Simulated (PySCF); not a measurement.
**How methods differ on the ionisation energy of Ac⁴⁸⁺**

Ac⁴⁸⁺ [Kr] 4d5 [4d3/2^4 4d5/2^1, M_J = 5/2] → Ac⁴⁹⁺ [Kr] 4d4 [4d3/2^4, M_J = 0], as a difference of total energies. All numbers are calculated (PySCF 2.14, the two-component X2C-1e Hamiltonian, in an even-tempered Gaussian basis (16 s from 6.8 bohr⁻², ratio 2.8; 14 p from 8.9 bohr⁻², ratio 2.8; 9 d from 8.9 bohr⁻², ratio 2.8; 3 f from 35 bohr⁻², ratio 3)). Correlated levels: [Ar] 3d10 frozen; the 90 highest virtual spinors dropped. "Screened" scales the spin-orbit matrix elements by Boettger's factors to mimic the two-electron term; Breit and QED terms are absent.

```csv
method,ionisation energy (eV)
GHF (spin-free),2673.0
GMP2 (spin-free),2672.8
GHF (screened spin-orbit),2640.0
GMP2 (screened spin-orbit),2639.8
```

Breit and QED terms and the two-electron picture change are absent.

The spin-free rows relax to the high-spin LS determinant and lack the spin-orbit shift.

The labels give the starting determinants; with spin-orbit coupling the two ends relaxed to ⟨J²⟩ = 8.75, ⟨L²⟩ = 6.91, ⟨S²⟩ = 2.79 and ⟨J²⟩ = 0.00, ⟨L²⟩ = 2.59, ⟨S²⟩ = 2.59.

For comparison: 2639 ± 4 eV (theoretical estimate listed by NIST; NIST Atomic Spectra Database, ionization energies).
